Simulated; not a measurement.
Relaxation of fac-MnBr3(py)3 (C₁₅H₁₅Br₃MnN₃) with UKS r2SCAN-D4/def2-SVP.

```sh
$ dft run in.yaml --threads 2 --pin off --events-out ev --progress --plain --max-ram 22528MiB --backend cuda --devices 0, --max-vram 18GiB
```

```yaml
crystal:
  periodic: [false, false, false]
  atoms:
    - {symbol: Br, position_ang: [0.909580, 1.111200, 3.268840]}
    - {symbol: Br, position_ang: [3.434350, 0.459030, 0.971700]}
    - {symbol: Br, position_ang: [0.830040, 3.522440, 0.832410]}
    - {symbol: C, position_ang: [0.198360, 0.422790, -1.818630]}
    - {symbol: C, position_ang: [0.153550, 0.452630, -3.200760]}
    - {symbol: C, position_ang: [1.096330, 1.199500, -3.890400]}
    - {symbol: C, position_ang: [2.049450, 1.884520, -3.154180]}
    - {symbol: C, position_ang: [2.021670, 1.802400, -1.774010]}
    - {symbol: C, position_ang: [-2.080920, 0.293930, 1.754240]}
    - {symbol: C, position_ang: [-3.409640, 0.561060, 2.037500]}
    - {symbol: C, position_ang: [-4.065880, 1.534970, 1.304000]}
    - {symbol: C, position_ang: [-3.362050, 2.187970, 0.304980]}
    - {symbol: C, position_ang: [-2.035430, 1.854630, 0.097950]}
    - {symbol: C, position_ang: [1.327100, -2.133260, -0.107460]}
    - {symbol: C, position_ang: [1.713470, -3.459810, -0.034540]}
    - {symbol: C, position_ang: [1.564490, -4.133090, 1.166880]}
    - {symbol: C, position_ang: [1.029360, -3.440830, 2.239160]}
    - {symbol: C, position_ang: [0.669170, -2.114720, 2.066010]}
    - {symbol: Mn, position_ang: [1.132990, 1.139520, 0.979840]}
    - {symbol: N, position_ang: [1.112340, 1.086950, -1.104340]}
    - {symbol: N, position_ang: [-1.391310, 0.931600, 0.811420]}
    - {symbol: N, position_ang: [0.810290, -1.457830, 0.916950]}
    - {symbol: H, position_ang: [-0.529340, -0.152580, -1.259600]}
    - {symbol: H, position_ang: [-0.611350, -0.102800, -3.720120]}
    - {symbol: H, position_ang: [1.086560, 1.245740, -4.968350]}
    - {symbol: H, position_ang: [2.808110, 2.481000, -3.633800]}
    - {symbol: H, position_ang: [2.760220, 2.336570, -1.188510]}
    - {symbol: H, position_ang: [-1.546240, -0.460850, 2.311570]}
    - {symbol: H, position_ang: [-3.909570, 0.019460, 2.824370]}
    - {symbol: H, position_ang: [-5.097850, 1.780290, 1.504880]}
    - {symbol: H, position_ang: [-3.824200, 2.951580, -0.299800]}
    - {symbol: H, position_ang: [-1.464920, 2.362670, -0.669450]}
    - {symbol: H, position_ang: [1.455400, -1.590150, -1.034820]}
    - {symbol: H, position_ang: [2.130860, -3.946330, -0.901850]}
    - {symbol: H, position_ang: [1.864530, -5.165560, 1.264700]}
    - {symbol: H, position_ang: [0.898150, -3.909350, 3.201270]}
    - {symbol: H, position_ang: [0.272340, -1.555260, 2.901970]}
basis:
  gaussian: {orbitals: def2-SVP, fitting: {mean_field: def2-universal-jkfit}}
magnetization: {spin_polarized: true, initial_magnetization: 4}
hamiltonian: {xc: r2scan, dispersion: d4}
scf: {lower_state_search: "off"}
output: {orbitals: {seedname: orbitals}}
relax: {f_tol: 0.03, max_steps: 70}
```

Run time 1.9 min (2 threads of AMD EPYC 7R13 on a shared host and a share (18 GiB) of an NVIDIA H100 80GB HBM3), peak host memory 1.1 GiB.

Positions (Å) and forces (eV/Å) at steps 1, 2, 3, 4, 5, 6, 7 of 16:

```xyz
37
step=1 energy=-261677.8175 eV
Br    0.910    1.111    3.269   -0.112   -0.067    0.830
Br    3.434    0.459    0.972    0.428   -0.084   -0.073
Br    0.830    3.522    0.832   -0.057    0.447   -0.101
C     0.198    0.423   -1.819   -0.284   -0.219    0.223
C     0.154    0.453   -3.201    0.040    0.022   -0.152
C     1.096    1.200   -3.890   -0.049   -0.038    0.096
C     2.049    1.885   -3.154   -0.079   -0.075   -0.036
C     2.022    1.802   -1.774    0.409    0.307    0.116
C    -2.081    0.294    1.754    0.147   -0.158    0.031
C    -3.410    0.561    2.038   -0.077   -0.034    0.024
C    -4.066    1.535    1.304    0.013    0.022   -0.013
C    -3.362    2.188    0.305   -0.117    0.007   -0.014
C    -2.035    1.855    0.098    0.129    0.073   -0.172
C     1.327   -2.133   -0.107    0.004    0.094   -0.148
C     1.713   -3.460   -0.035   -0.002   -0.087   -0.053
C     1.564   -4.133    1.167    0.018   -0.011    0.002
C     1.029   -3.441    2.239   -0.001   -0.092   -0.009
C     0.669   -2.115    2.066   -0.122    0.057    0.141
Mn    1.133    1.140    0.980   -0.533   -0.501   -0.472
N     1.112    1.087   -1.104   -0.058   -0.041   -0.078
N    -1.391    0.932    0.811    0.509    0.075   -0.078
N     0.810   -1.458    0.917   -0.074    0.512   -0.044
H    -0.529   -0.153   -1.260   -0.207   -0.168    0.288
H    -0.611   -0.103   -3.720   -0.376   -0.276   -0.220
H     1.087    1.246   -4.968   -0.004    0.022   -0.541
H     2.808    2.481   -3.634    0.391    0.303   -0.207
H     2.760    2.337   -1.189    0.168    0.109    0.343
H    -1.546   -0.461    2.312    0.290   -0.299    0.285
H    -3.910    0.019    2.824   -0.242   -0.287    0.390
H    -5.098    1.780    1.505   -0.503    0.115    0.102
H    -3.824    2.952   -0.300   -0.221    0.382   -0.312
H    -1.465    2.363   -0.669    0.315    0.249   -0.246
H     1.455   -1.590   -1.035    0.115    0.250   -0.364
H     2.131   -3.946   -0.902    0.205   -0.229   -0.436
H     1.865   -5.166    1.265    0.148   -0.501    0.050
H     0.898   -3.909    3.201   -0.077   -0.230    0.488
H     0.272   -1.555    2.902   -0.131    0.350    0.359
37
step=2 energy=-261678.0120 eV
Br    0.816    1.010    3.363    0.107    0.140    0.183
Br    3.428    0.436    0.932    0.169    0.102    0.090
Br    0.764    3.509    0.788    0.184    0.283    0.119
C     0.143    0.377   -1.802   -0.120   -0.077    0.131
C     0.111    0.411   -3.193    0.019    0.025   -0.094
C     1.067    1.166   -3.872   -0.021   -0.033    0.078
C     2.022    1.853   -3.123   -0.067   -0.048   -0.031
C     1.984    1.767   -1.736    0.214    0.172    0.010
C    -2.043    0.352    1.742   -0.015   -0.067    0.101
C    -3.397    0.567    1.998    0.005   -0.018   -0.025
C    -4.071    1.539    1.263    0.021   -0.028   -0.058
C    -3.366    2.238    0.283    0.017   -0.056    0.048
C    -2.011    1.961    0.108    0.054    0.242   -0.186
C     1.401   -2.123   -0.125    0.106    0.055   -0.169
C     1.750   -3.470   -0.058    0.005    0.018    0.008
C     1.573   -4.148    1.147   -0.052   -0.005    0.001
C     1.037   -3.447    2.224    0.015   -0.026   -0.053
C     0.710   -2.102    2.055   -0.002   -0.082    0.151
Mn    1.066    1.078    1.014   -0.298   -0.253   -0.336
N     1.059    1.044   -1.083   -0.011   -0.025   -0.140
N    -1.352    1.046    0.829    0.117   -0.202    0.110
N     0.888   -1.440    0.905   -0.195    0.174    0.068
H    -0.590   -0.200   -1.237   -0.037   -0.043    0.083
H    -0.657   -0.147   -3.725   -0.094   -0.070   -0.056
H     1.066    1.218   -4.960   -0.001    0.003   -0.132
H     2.792    2.457   -3.598    0.093    0.069   -0.047
H     2.716    2.296   -1.124   -0.016   -0.016    0.114
H    -1.476   -0.375    2.326    0.010   -0.067    0.002
H    -3.901   -0.012    2.772   -0.034   -0.060    0.076
H    -5.126    1.749    1.449   -0.101    0.014    0.012
H    -3.844    3.006   -0.322   -0.047    0.090   -0.079
H    -1.415    2.540   -0.606    0.005   -0.075    0.016
H     1.589   -1.561   -1.043   -0.009    0.030   -0.030
H     2.175   -3.963   -0.930    0.049   -0.051   -0.107
H     1.856   -5.196    1.245    0.024   -0.123    0.009
H     0.885   -3.921    3.193   -0.019   -0.047    0.115
H     0.348   -1.516    2.903   -0.074    0.054    0.018
37
step=3 energy=-261678.0718 eV
Br    0.872    1.081    3.404    0.048    0.005   -0.136
Br    3.493    0.540    0.964   -0.143    0.016    0.019
Br    0.895    3.596    0.844    0.020   -0.112   -0.017
C     0.128    0.373   -1.790   -0.023   -0.007   -0.013
C     0.089    0.392   -3.185   -0.002    0.004   -0.009
C     1.044    1.142   -3.877    0.012   -0.002    0.055
C     2.008    1.839   -3.141   -0.052   -0.034   -0.051
C     1.979    1.770   -1.749    0.081    0.077   -0.027
C    -2.011    0.306    1.749   -0.015    0.003    0.085
C    -3.376    0.507    1.980    0.074   -0.014   -0.041
C    -4.045    1.481    1.234    0.038    0.006   -0.061
C    -3.324    2.197    0.273    0.060   -0.055    0.045
C    -1.958    1.935    0.123    0.002    0.215   -0.076
C     1.377   -2.071   -0.117    0.095   -0.011   -0.064
C     1.719   -3.424   -0.067   -0.007    0.031    0.031
C     1.522   -4.123    1.128   -0.012    0.029   -0.030
C     0.979   -3.434    2.214   -0.026    0.023   -0.026
C     0.653   -2.083    2.061    0.034   -0.050    0.070
Mn    1.078    1.103    1.017   -0.158   -0.079    0.031
N     1.053    1.050   -1.088   -0.020    0.025   -0.102
N    -1.307    1.016    0.853   -0.038   -0.009    0.134
N     0.843   -1.403    0.918    0.086    0.006    0.049
H    -0.598   -0.202   -1.206    0.052    0.038   -0.025
H    -0.686   -0.175   -3.710    0.046    0.034    0.028
H     1.039    1.182   -4.972    0.001   -0.006    0.068
H     2.781    2.440   -3.629   -0.054   -0.042    0.022
H     2.713    2.301   -1.135   -0.070   -0.043    0.023
H    -1.447   -0.427    2.337   -0.080    0.081   -0.075
H    -3.892   -0.081    2.746    0.055    0.037   -0.074
H    -5.110    1.684    1.404    0.095   -0.029   -0.032
H    -3.799    2.970   -0.340    0.038   -0.053    0.038
H    -1.346    2.522   -0.577   -0.086   -0.109    0.133
H     1.582   -1.490   -1.026   -0.030   -0.086    0.130
H     2.156   -3.908   -0.946   -0.027    0.036    0.058
H     1.803   -5.179    1.214   -0.032    0.070   -0.012
H     0.819   -3.924    3.180    0.003    0.036   -0.070
H     0.275   -1.503    2.913    0.034   -0.034   -0.076
37
step=4 energy=-261678.0979 eV
Br    0.872    1.084    3.396    0.038   -0.001   -0.065
Br    3.467    0.544    0.971   -0.047    0.044   -0.015
Br    0.907    3.590    0.845    0.035   -0.019   -0.033
C     0.107    0.371   -1.798    0.016    0.008   -0.018
C     0.070    0.387   -3.193   -0.015   -0.012    0.003
C     1.028    1.134   -3.884    0.008    0.006    0.034
C     1.989    1.834   -3.149   -0.034   -0.022   -0.029
C     1.959    1.771   -1.757    0.046    0.033   -0.028
C    -2.002    0.308    1.762   -0.030   -0.029    0.027
C    -3.373    0.494    1.962    0.061   -0.003   -0.029
C    -4.034    1.468    1.209    0.031    0.028   -0.042
C    -3.298    2.204    0.275    0.044   -0.051    0.054
C    -1.927    1.957    0.154   -0.057    0.104   -0.094
C     1.415   -2.052   -0.095    0.027   -0.043   -0.042
C     1.731   -3.412   -0.060   -0.006    0.032    0.035
C     1.506   -4.124    1.123   -0.001    0.018   -0.027
C     0.966   -3.439    2.213   -0.005    0.029   -0.017
C     0.669   -2.079    2.076    0.004   -0.042    0.020
Mn    1.056    1.096    1.010   -0.084   -0.065    0.089
N     1.031    1.051   -1.097   -0.019    0.006   -0.052
N    -1.286    1.031    0.886   -0.055    0.003    0.084
N     0.881   -1.389    0.944    0.012   -0.066    0.028
H    -0.617   -0.204   -1.212    0.029    0.021   -0.025
H    -0.703   -0.183   -3.718    0.043    0.033    0.022
H     1.025    1.169   -4.979    0.000   -0.005    0.063
H     2.763    2.433   -3.639   -0.051   -0.037    0.018
H     2.689    2.302   -1.139   -0.054   -0.028    0.013
H    -1.447   -0.431    2.347   -0.044    0.069   -0.038
H    -3.901   -0.108    2.709    0.050    0.035   -0.068
H    -5.105    1.656    1.355    0.088   -0.026   -0.031
H    -3.766    2.978   -0.340    0.035   -0.047    0.037
H    -1.306    2.548   -0.532   -0.052   -0.056    0.110
H     1.632   -1.465   -0.996   -0.005   -0.046    0.099
H     2.165   -3.892   -0.942   -0.021    0.033    0.054
H     1.761   -5.187    1.196   -0.029    0.076   -0.012
H     0.787   -3.939    3.170    0.004    0.036   -0.069
H     0.290   -1.504    2.929    0.035   -0.018   -0.058
37
step=5 energy=-261678.1166 eV
Br    0.891    1.091    3.397    0.019   -0.016   -0.006
Br    3.454    0.589    0.965   -0.002    0.022   -0.019
Br    0.955    3.596    0.832    0.027    0.084   -0.020
C     0.084    0.362   -1.791    0.040    0.032   -0.011
C     0.041    0.370   -3.185   -0.023   -0.022    0.019
C     0.995    1.116   -3.881    0.009    0.008    0.005
C     1.955    1.826   -3.155   -0.012   -0.007    0.002
C     1.929    1.773   -1.762   -0.005   -0.004   -0.035
C    -1.979    0.306    1.765   -0.040    0.015    0.000
C    -3.359    0.461    1.920    0.061   -0.010   -0.021
C    -4.012    1.437    1.164    0.015    0.045   -0.065
C    -3.258    2.210    0.275    0.010   -0.076    0.067
C    -1.881    1.991    0.192   -0.098    0.054   -0.018
C     1.448   -2.029   -0.072    0.023   -0.052    0.012
C     1.738   -3.395   -0.052   -0.020    0.007    0.045
C     1.475   -4.122    1.113    0.010    0.011   -0.045
C     0.935   -3.444    2.206   -0.015    0.038    0.000
C     0.668   -2.076    2.087    0.027   -0.028   -0.031
Mn    1.040    1.094    1.014    0.031   -0.015    0.099
N     1.007    1.051   -1.098   -0.026   -0.040    0.001
N    -1.249    1.059    0.926   -0.093   -0.017    0.030
N     0.906   -1.374    0.967   -0.022   -0.109    0.015
H    -0.634   -0.213   -1.199    0.002   -0.002   -0.018
H    -0.730   -0.204   -3.706    0.023    0.016    0.009
H     0.991    1.144   -4.976   -0.001    0.000    0.031
H     2.723    2.423   -3.652   -0.026   -0.018    0.005
H     2.653    2.311   -1.144   -0.022   -0.007   -0.005
H    -1.430   -0.429    2.357   -0.004    0.015   -0.012
H    -3.900   -0.167    2.635    0.047    0.032   -0.056
H    -5.092    1.597    1.272    0.087   -0.008   -0.022
H    -3.720    2.988   -0.338    0.017   -0.021    0.017
H    -1.246    2.611   -0.452   -0.013   -0.029    0.040
H     1.696   -1.432   -0.955   -0.011   -0.010    0.038
H     2.180   -3.869   -0.933   -0.009    0.014    0.027
H     1.701   -5.192    1.171   -0.015    0.069   -0.011
H     0.730   -3.955    3.152    0.005    0.030   -0.050
H     0.295   -1.504    2.943    0.001   -0.002   -0.018
37
step=6 energy=-261678.1286 eV
Br    0.925    1.097    3.413   -0.004   -0.030    0.008
Br    3.459    0.633    0.961   -0.028    0.005   -0.011
Br    1.012    3.630    0.825    0.008    0.061   -0.009
C     0.071    0.352   -1.766    0.045    0.033    0.002
C     0.014    0.348   -3.159   -0.016   -0.018    0.026
C     0.955    1.096   -3.869    0.005    0.009   -0.009
C     1.915    1.820   -3.159    0.002    0.004    0.016
C     1.904    1.781   -1.766   -0.035   -0.035   -0.018
C    -1.955    0.311    1.758   -0.052    0.041   -0.040
C    -3.343    0.428    1.868    0.084   -0.019   -0.003
C    -3.994    1.404    1.112    0.028    0.085   -0.072
C    -3.229    2.218    0.270   -0.007   -0.090    0.084
C    -1.845    2.036    0.226   -0.102    0.002   -0.014
C     1.479   -2.019   -0.056   -0.025   -0.034    0.025
C     1.745   -3.388   -0.047   -0.010   -0.018    0.053
C     1.446   -4.125    1.103    0.022    0.018   -0.056
C     0.901   -3.451    2.196   -0.011    0.036    0.021
C     0.661   -2.078    2.089    0.015   -0.011   -0.067
Mn    1.045    1.111    1.030    0.094    0.041    0.058
N     0.995    1.055   -1.088   -0.039   -0.048    0.019
N    -1.218    1.098    0.957   -0.086   -0.032    0.043
N     0.925   -1.369    0.980   -0.018   -0.082    0.020
H    -0.634   -0.226   -1.163   -0.010   -0.010   -0.008
H    -0.756   -0.236   -3.668    0.003   -0.001    0.000
H     0.941    1.114   -4.963   -0.001    0.000    0.001
H     2.673    2.418   -3.670   -0.005    0.000   -0.003
H     2.625    2.330   -1.156    0.004    0.011   -0.011
H    -1.408   -0.423    2.352    0.020   -0.010    0.012
H    -3.893   -0.229    2.549    0.049    0.031   -0.047
H    -5.080    1.535    1.186    0.080   -0.003   -0.028
H    -3.688    3.001   -0.338   -0.002    0.004   -0.002
H    -1.201    2.682   -0.380   -0.004   -0.011    0.027
H     1.749   -1.415   -0.927    0.003    0.012    0.007
H     2.196   -3.859   -0.925    0.003   -0.006    0.002
H     1.650   -5.200    1.152   -0.006    0.040   -0.011
H     0.673   -3.970    3.131    0.002    0.017   -0.028
H     0.284   -1.508    2.944   -0.006    0.007    0.015
37
step=7 energy=-261678.1399 eV
Br    0.962    1.090    3.442   -0.017   -0.031    0.047
Br    3.462    0.679    0.965   -0.060    0.004   -0.003
Br    1.085    3.686    0.829    0.003   -0.003   -0.005
C     0.056    0.331   -1.715    0.029    0.032   -0.001
C    -0.027    0.307   -3.107    0.008    0.004    0.024
C     0.889    1.062   -3.843   -0.001   -0.002   -0.004
C     1.849    1.810   -3.161    0.009    0.010    0.016
C     1.864    1.790   -1.767   -0.063   -0.051    0.015
C    -1.911    0.321    1.743   -0.095    0.091   -0.068
C    -3.307    0.386    1.786    0.166   -0.038    0.022
C    -3.956    1.362    1.029    0.056    0.138   -0.138
C    -3.178    2.231    0.253   -0.010   -0.134    0.112
C    -1.786    2.098    0.266   -0.130    0.032    0.011
C     1.503   -2.004   -0.041   -0.003   -0.002    0.047
C     1.753   -3.375   -0.044   -0.019   -0.050    0.049
C     1.415   -4.124    1.086    0.023    0.029   -0.072
C     0.856   -3.459    2.177   -0.018    0.024    0.031
C     0.639   -2.083    2.085    0.030    0.010   -0.080
Mn    1.060    1.146    1.061    0.110    0.080    0.015
N     0.979    1.059   -1.062   -0.034   -0.033   -0.023
N    -1.164    1.157    0.999   -0.145   -0.104    0.074
N     0.933   -1.362    0.992   -0.016   -0.049    0.022
H    -0.629   -0.252   -1.095   -0.004   -0.004   -0.003
H    -0.796   -0.295   -3.595   -0.007   -0.009    0.001
H     0.854    1.066   -4.936   -0.004    0.000   -0.012
H     2.586    2.414   -3.694    0.001    0.004   -0.001
H     2.581    2.364   -1.176    0.014    0.013   -0.018
H    -1.365   -0.408    2.342    0.020   -0.015    0.016
H    -3.867   -0.314    2.417    0.087    0.058   -0.059
H    -5.050    1.447    1.049    0.129    0.019   -0.024
H    -3.634    3.018   -0.351   -0.016    0.020   -0.018
H    -1.130    2.786   -0.283   -0.054   -0.048    0.035
H     1.803   -1.387   -0.893   -0.006   -0.001   -0.002
H     2.219   -3.838   -0.917    0.011   -0.020   -0.014
H     1.598   -5.203    1.121    0.011    0.010   -0.009
H     0.598   -3.990    3.098    0.004    0.011   -0.015
H     0.255   -1.518    2.941   -0.013    0.004    0.032
```

Single mean-field runs in def2-SVP are fitted with def2-universal-jkfit. The charge 0 quintet is spin-contaminated (final ⟨S²⟩ up to 6.15, 6.00 for a pure state). Another isomer (quintet) lies 0.56 eV lower at PBE0-D4/def2-TZVP; other spin states weren't run for this one.
